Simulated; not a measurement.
Reactions of C₃H₉BO (`CB(C)CO`).

Calculated with an electronic-structure code (gas phase, PBE0-D4/def2-TZVP geometries, no zero-point term in ΔE). CBS: MP2 limit from def2 TZ/QZ plus the TZ coupled-cluster correction, frozen cores. This one scheme is used for every species, atoms too. Open shells (•) are unrestricted, without spin–orbit coupling. Spin–orbit coupling would lower the free atoms: a little for B, C, O. For Ga outer-core shells are correlated without core-valence functions, so the limit isn't a true one: a few kJ/mol of doubt a bond, and 10 to 20 or more in all where bonds break to atoms. Scalar relativity is left out up to krypton. Each species was taken in one conformer, which may not be the lowest. Close contacts that the SMILES don't draw, and that count in the energies: O···B 1.67 Å in `BC(O)CC`; O···Ga 2.33 Å in `C[B]([GaH2])CO`.

**Question.** Order these by ΔE at CCSD(T)/CBS, lowest first. (An estimate is asked.)
A. `CB(C)CO` → `[CH2]` (triplet) + `CBCO`
B. `CB(C)CO` + `[GaH3]` → `C[B]([GaH2])CO` + CH₄
C. `CB(C)CO` → `[CH2]` (triplet) + `CB(C)O`
D. `CB(C)CO` → `BCC(C)O`
E. `CB(C)CO` + `NBCl` → `OCNBCl` + `CBC`
F. `CB(C)CO` → `BC(O)CC`
G. `CB(C)CO` + H–F → `CB(C)F` + CH₃OH
H. `CB(C)CO` → B• + 3 C• + 9 H• + O•

**Answer.** G (-147.2 kJ/mol), B (-10.2 kJ/mol), E (+50.8 kJ/mol), D (+72.7 kJ/mol), F (+82.3 kJ/mol), C (+238.6 kJ/mol), A (+486.2 kJ/mol), H (+5416.1 kJ/mol).

Largest T1 diagnostic: 0.014, for B•.

Wall-clock times of runs on species here: PBE0-D4/def2-TZVP vibrational analysis (11 runs), 1.2 s to 3.3 min each. They ran on 2 to 4 threads of AMD EPYC 7R13 or Arm Neoverse V2 (where recorded), plus one NVIDIA H100 GPU for one of the runs. Some shared hosts and GPUs; development build.
